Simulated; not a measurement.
Reactions of CH4MgO2, SMILES `C[O][Mg][OH]`.

Calculated with an electronic-structure code (gas phase, PBE0-D4/def2-TZVP geometries, no zero-point term in ΔE). CBS: MP2 limit from def2 TZ/QZ plus the TZ coupled-cluster correction, frozen cores. This one scheme is used for every species. Triplets are unrestricted, without spin–orbit coupling. For Br, Mg outer-core shells are correlated without core-valence functions, which leaves a few kJ/mol of doubt a bond. Scalar relativity is left out up to krypton. One conformer a species, not always the lowest.

**Question.** Order these by ΔE at CCSD(T)/CBS, lowest first. (Estimate.)
A. `C[O][Mg][OH]` → `[OH][MgH]` + `C=O`
B. `C[O][Mg][OH]` + H₂S → `C[O][Mg][SH]` + H₂O
C. `C[O][Mg][OH]` + H₂ → `[OH][MgH]` + CH₃OH
D. `C[O][Mg][OH]` + HBr → `C[O][Mg][Br]` + H₂O
E. `C[O][Mg][OH]` + HCl → `C[O][Mg][Cl]` + H₂O
F. `C[O][Mg][OH]` → `[CH2]` (triplet) + `[OH][Mg][OH]`
G. `C[O][Mg][OH]` + H₂O → `[OH][Mg][OH]` + CH₃OH
H. `C[O][Mg][OH]` + NH₃ → `[NH2][Mg][OH]` + CH₃OH

**Answer.** D (-0.98 eV), E (-0.88 eV), B (-0.19 eV), G (+0.01 eV), H (+0.65 eV), C (+1.00 eV), A (+2.30 eV), F (+3.89 eV).

Largest T1 diagnostic: 0.015, for `C=O`.

Wall-clock times of runs on species here (2 to 8 atoms): PBE0-D4/def2-TZVP relaxation (16 runs), 0.15 to 29 s each; PBE0-D4/def2-TZVP vibrational analysis (16 runs), 0.15 s to 2.1 min each. They ran on 2 to 4 threads of various AMD EPYC, Arm Neoverse and Intel Xeon processors (where recorded). Some hosts were shared, and the program was a development build.
